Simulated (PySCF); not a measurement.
The PySCF input:
```python
from pyscf import gto, scf, dft, solvent

mol = gto.Mole()
mol.atom = '''
    C    -0.01166182   -0.08945283   -1.26513497
    C    -0.00757544   -0.00008331   -0.00740794
    H     0.04865840    0.76815996   -1.92812251
    H    -0.05703832   -1.03326988   -1.79977604
    O     0.10024135    0.07934483    1.19620992
    H    -0.67812734    0.16756814    1.79347667
'''
mol.basis = 'def2-svp'
mol.charge = 1
mol.verbose = 4
mol.build()

mf = dft.RKS(mol)
mf.xc = 'm062x'
mf = mf.PCM()
mf.with_solvent.method = 'IEF-PCM'
mf.with_solvent.eps = 4.7113
mf.with_solvent.lebedev_order = 11
mf.kernel()
```

Problem. What does this run give for the HOMO-LUMO gap, nuclear repulsion energy, HOMO energy, Mulliken (on the basis functions themselves) charges in atom order, number of basis functions, total energy?

Solution. 
- HOMO-LUMO gap: 9.07 eV
- nuclear repulsion energy: 65.4538 Eh
- HOMO energy: -12.27 eV
- Mulliken (on the basis functions themselves) charges in atom order: C1 -0.17, C2 0.37, H3 0.22, H4 0.22, O5 0.01, H6 0.35
- number of basis functions: 57
- total energy: -152.7584 Eh
